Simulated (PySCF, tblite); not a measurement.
Isomers of C4H4ClF3O, one GFN2-xTB conformer each. Single-point energies are computed at PBE0/pcSseg-1 (PySCF, gas phase, no added dispersion term), electronic only.

| SMILES | GFN2-xTB relative energy (kcal/mol) |
| --- | --- |
| O=C(Cl)CCC(F)(F)F | 0.0 |
| C[C@H](F)C(F)(F)C(=O)Cl | 17.2 |

Conformers: `[O:1]=[C:2]([Cl:3])[CH2:4][CH2:5][C:6]([F:7])([F:8])[F:9]` with O1–C2–C4–C5 -19°, C2–C4–C5–C6 -83°; `[CH3:1][C@H:2]([F:3])[C:4]([F:5])([F:6])[C:7](=[O:8])[Cl:9]` with C1–C2–C4–F5 -72°, C2–C4–C7–O8 71°.

Q: What does PBE0/pcSseg-1 give for the same structures?

A: 
```tsv
SMILES	PBE0/pcSseg-1 E (Eh)	PBE0/pcSseg-1 (kcal/mol)	GFN2-xTB (kcal/mol)	point group
O=C(Cl)CCC(F)(F)F	-989.05666	0.0	0.0	C1
C[C@H](F)C(F)(F)C(=O)Cl	-989.02185	21.8	17.2	C1
```

Both levels put the same isomer lowest. 

Q: Which frontier levels, dipoles and rotational constants go with these structures?

A: 
```
                 SMILES  HOMO (eV, PBE0/pcSseg-1)  LUMO (eV)  dipole (D)       A, B, C (MHz)
      O=C(Cl)CCC(F)(F)F                     -8.91      -1.29        3.31  2923, 699.8, 672.0
C[C@H](F)C(F)(F)C(=O)Cl                     -9.05      -1.95        2.37   1976, 1058, 984.1
```

Q: What happens when harmonic zero-point energies from GFN2-xTB frequencies are added?

A: 
| SMILES | ZPE (kcal/mol) | electronic (kcal/mol) | with ZPE (kcal/mol) |
| --- | --- | --- | --- |
| O=C(Cl)CCC(F)(F)F | 49.1 | 0.0 | 0.0 |
| C[C@H](F)C(F)(F)C(=O)Cl | 48.6 | 21.8 | 21.4 |

The zero-point energies span 0.5 kcal/mol. The order is unchanged.

Of two of the runs behind this (PBE0/pcSseg-1 NMR shielding; inputs of 13 atoms), the shorter took 21 s of wall time and the longer 67 s, on one thread (processor not recorded).
